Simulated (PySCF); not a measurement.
Broadened absorption spectrum of C9H10N2

Species: C₉H₁₀N₂.
InChI=1S/C9H10N2/c1-2-11-9-6-4-3-5-8(9)7-10-11/h3-7H,2H2,1H3

Computed, not measured: TDDFT CAM-B3LYP/def2-SVPD, vertical, gas phase, core orbitals frozen in the response in PySCF 2.14.0, density-fitted response routines. Isolated species at its PBE0-D3(BJ)/def2-SVP geometry (one conformer only). Torsions of this conformer, `[CH3:1][CH2:2][n:3]1[n:4][cH:5][c:6]2[cH:7][cH:8][cH:9][cH:10][c:11]12`: C1–C2–N3–N4 -90°.

Computed states:

```json
{"state": "S1", "E (eV)": "4.77", "f": "0.089"}
{"state": "S2", "E (eV)": "5.23", "f": "0.045"}
{"state": "S3", "E (eV)": "6.25", "f": "0.157"}
{"state": "S4", "E (eV)": "6.38", "f": "0.0062"}
{"state": "S5", "E (eV)": "6.44", "f": "0.557"}
{"state": "S6", "E (eV)": "6.63", "f": "0.064"}
{"state": "S7", "E (eV)": "6.83", "f": "0.066"}
{"state": "S8", "E (eV)": "6.95", "f": "0.166"}
{"state": "S9", "E (eV)": "6.98", "f": "0.0079"}
{"state": "S10", "E (eV)": "7.01", "f": "0.045"}
```

Broadening: Gaussians 0.25 eV wide at half height, area fixed by f = 4.319×10⁻⁹ ∫ε dν̃. The width is an assumption, not a result. The curve ends short of the highest state used, and states not computed would add to its high-energy end.

Question: What does the envelope look like, and where are its maxima?

Answer: 
```tsv
λ (nm)	ε (L mol⁻¹ cm⁻¹)
193.4	64388
195.5	50749
197.5	34655
199.6	21355
201.7	11475
203.7	5125
205.8	1671
207.9	407
210.0	75
212.0	12
214.1	1
216.2	0
218.2	1
220.3	5
222.4	26
224.4	106
226.5	357
228.6	943
230.7	1966
232.7	3215
234.8	4378
236.9	4874
238.9	4521
241.0	3511
243.1	2342
245.1	1511
247.2	1217
249.3	1666
251.3	2826
253.4	4697
255.5	6849
257.6	8666
259.6	9533
261.7	9255
263.8	7915
265.8	6096
267.9	4141
270.0	2520
272.0	1425
274.1	710
276.2	322
278.3	133
280.3	53
282.4	19
```

Maxima: 260 nm (4.77 eV), ε about 9600, made up of S1 (100%); 237 nm (5.23 eV), ε about 4900, made up of S2 (100%) (ε in L mol⁻¹ cm⁻¹; maxima over ε = 5, shares over 10%). At its high-energy end, 6.41 eV, the curve is still rising (ε about 64000, from S5).

Question: Does any computed singlet lie in the visible range?

Answer: No computed singlet lies in the visible range (380 to 750 nm); the lowest, at 260 nm, stands 1.50 eV above its violet end (3.26 eV).

Question: What would ε be at 4.77 eV, the highest of these maxima, with half the width (0.125 eV)?

Answer: About 19100 L mol⁻¹ cm⁻¹ against 9580, a factor of about 1.99; a lone state at its own centre would give exactly 2.

Question: On this curve, what absorbance would a 10⁻⁴ mol/L sample give at 254 nm over a 1 cm path?

Answer: 254 nm is 4.881 eV, where ε is about 5300 L mol⁻¹ cm⁻¹, so A = ε c l ≈ 0.53 (Beer–Lambert, with the gas-phase spectrum and the assumed width).

The run took 68 s wall, 2.5 min CPU on 2 threads, Intel Xeon Platinum 8488C (x86_64), no GPU, shared host with 96 logical CPUs at a one-minute load of 41, and the process peaked at 1.9 GiB of memory.
